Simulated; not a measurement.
Born–Oppenheimer molecular dynamics of BClH3OSi (7 atoms, charge 1, multiplicity 1). It starts from a relaxed structure.

These are results of RKS B3LYP/6-31G, not measurements.

```yaml
ensemble: NVE (velocity Verlet)
time_step: 0.5 fs
steps_asked: 266
starting_velocities_drawn_for: 700 K
seed: 726192
```

First frame:

```xyz
7
Properties=species:S:1:pos:R:3
O -0.139 -1.561 -0.296
B -0.475 -0.337 -0.697
Si 0.342 1.128 0.574
Cl 1.581 0.517 2.171
H -0.400 -2.399 -0.726
H -1.129 0.031 -1.611
H 0.221 2.621 0.584
```

(1) What does the run give?

(2) What happens to the structure?

(3) How do temperature and energy run in time?

Answers

(1) The run went to its last step.

```json
{
 "steps done": "266",
 "time covered": "133 fs",
 "mean temperature over the second half": "331 K",
 "spread of the potential energy over the second half": "9.2 meV per atom",
 "mean potential energy of the second half above the start": "34.2 meV per atom"
}
```

The conserved energy stayed within 0.28 meV per atom of its start (net change -0.037 meV per atom), so the integration is sound. Over the second half the temperature averaged 0.47 of the 700 K drawn at the start: a run that starts near a minimum puts about half its kinetic energy into the potential. A run of 0.13 ps of so small a system gives no equilibrium averages. Limits of this set-up: no polarisation functions.

(2) The same pairs are bonded in the first frame and the last. Pairs count as bonded within 1.25 times the sum of covalent radii (0.12 Å more for H–H). The details hang on the random start.

(3) 
```csv
time (fs),T (K),potential energy less start (eV),conserved less start (meV/atom)
0,700,0.000,0.00
4,300,0.260,0.21
8,347,0.229,0.12
12,441,0.168,0.05
16,157,0.352,0.21
20,314,0.250,0.14
24,519,0.117,0.02
28,267,0.281,0.21
32,416,0.184,0.12
36,513,0.121,0.03
40,190,0.331,0.21
44,291,0.265,0.15
48,473,0.146,0.01
52,207,0.320,0.22
56,384,0.206,0.17
60,603,0.063,0.00
64,254,0.290,0.20
68,205,0.321,0.14
72,422,0.179,-0.05
76,185,0.335,0.22
80,360,0.220,0.06
84,516,0.118,-0.06
88,185,0.335,0.23
92,338,0.235,0.05
96,563,0.088,-0.08
100,222,0.311,0.23
104,279,0.272,0.02
108,455,0.158,-0.08
112,221,0.311,0.23
116,414,0.185,0.00
120,527,0.112,-0.04
124,243,0.297,0.22
128,311,0.251,-0.02
132,393,0.198,-0.06
```

The run took 6.4 min on 1 thread of Arm Neoverse V2, with other jobs on the host, peak memory 0.093 GiB.
